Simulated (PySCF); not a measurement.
## Ionisation energy of No⁷⁰⁺ by level of theory

No⁷⁰⁺ [Ar] 3d10 4s2 4p2 [4p1/2^2, M_J = 0] → No⁷¹⁺ [Ar] 3d10 4s2 4p1 [4p1/2^1, M_J = 1/2], as a difference of total energies. All numbers are calculated (PySCF 2.14, the two-component X2C-1e Hamiltonian, in an even-tempered Gaussian basis (15 s from 14 bohr⁻², ratio 2.8; 14 p from 19 bohr⁻², ratio 2.8; 8 d from 33 bohr⁻², ratio 2.8; 4 f from 75 bohr⁻², ratio 3)). Correlated levels: [Ne] frozen; the 66 highest virtual spinors dropped. "Screened" scales the spin-orbit matrix elements by Boettger's factors to mimic the two-electron term; Breit and QED terms are absent.

```json
{"method": "GHF (spin-free)", "ionisation energy (eV)": "5340.9"}
{"method": "GMP2 (spin-free)", "ionisation energy (eV)": "5342.1"}
{"method": "GHF (screened spin-orbit)", "ionisation energy (eV)": "5737.5"}
{"method": "GMP2 (screened spin-orbit)", "ionisation energy (eV)": "5739.1"}
```

Breit and QED terms and the two-electron picture change are absent.

The spin-free rows relax to the high-spin LS determinant and lack the spin-orbit shift.

The labels give the starting determinants; with spin-orbit coupling the two ends relaxed to ⟨J²⟩ = 0.00, ⟨L²⟩ = 1.50, ⟨S²⟩ = 1.50 and ⟨J²⟩ = 0.75, ⟨L²⟩ = 2.23, ⟨S²⟩ = 0.98.

For comparison: 5750 ± 60 eV (theoretical estimate listed by NIST; NIST Atomic Spectra Database, ionization energies).
